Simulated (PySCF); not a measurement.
PySCF was given this input:
```python
from pyscf import gto, scf, dft

mol = gto.M(
    atom='''
Ge   -0.00000000   -0.00000000   -0.67834772
S     0.00000000    0.00000000    1.35669544
''',
    basis='def2-svpd',
    verbose=4,
)

mf = dft.RKS(mol)
mf.xc = 'pbe0'
mf.grids.atom_grid = (99, 590)
mf.grids.prune = None
mf.kernel()
```

**Question.** What does this run give for the Mulliken (on the basis functions themselves) charges in atom order, total energy, number of basis functions, HOMO-LUMO gap, nuclear repulsion energy?

**Answer.** 
The Mulliken (on the basis functions themselves) charges in atom order comes out as Ge1 0.44, S2 -0.44 and the total energy is -2474.445005 Ha. The number of basis functions comes out as 65. The HOMO-LUMO gap is 5.50 eV and the nuclear repulsion energy comes out as 133.1366 Eh.
